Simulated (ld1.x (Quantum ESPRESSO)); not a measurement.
# Configuration tests for At (Z = 85) (TM)

astatine (At), norm-conserving Troullier–Martins (Kleinman–Bylander form), made with ld1.x (Quantum ESPRESSO) 7.5 (PBE, scalar-relativistic). Core [Xe] 4f14 5d10, reference 6s2 6p5. Waves: 6s (bound): rc 1.24 bohr; 6p (bound): rc 1.40 bohr. Local part: the p channel. Core correction: none.

Energies are relative to the spin-unpolarised reference configuration 6s2 6p5; without spin polarisation the order of configurations can differ from experiment.

| valence configuration | charge | ΔE all-electron (eV) | error AE − PS (meV) |
| --- | --- | --- | --- |
| 6s2 6p4 | +1 | 10.484 | +25 |
| 6s2 6p3 | +2 | 29.187 | +148 |
| 6s2 6p2 | +3 | 56.813 | +443 |
| 6s2 6p5.3 | -0.3 | -1.676 | +2.2 |
| 6s1 6p6 | 0 | 12.865 | +141 |
| 6s1 6p5 | +1 | 24.023 | +250 |

**Question.** What are ΔE and the potential's error for 6s2 6p4.5?

**Answer.** ΔE = 4.267 eV all-electron; the error (AE − PS) is +4.3 meV.

The run behind this needed 2.1 s (wall time) on one thread (processor not recorded).
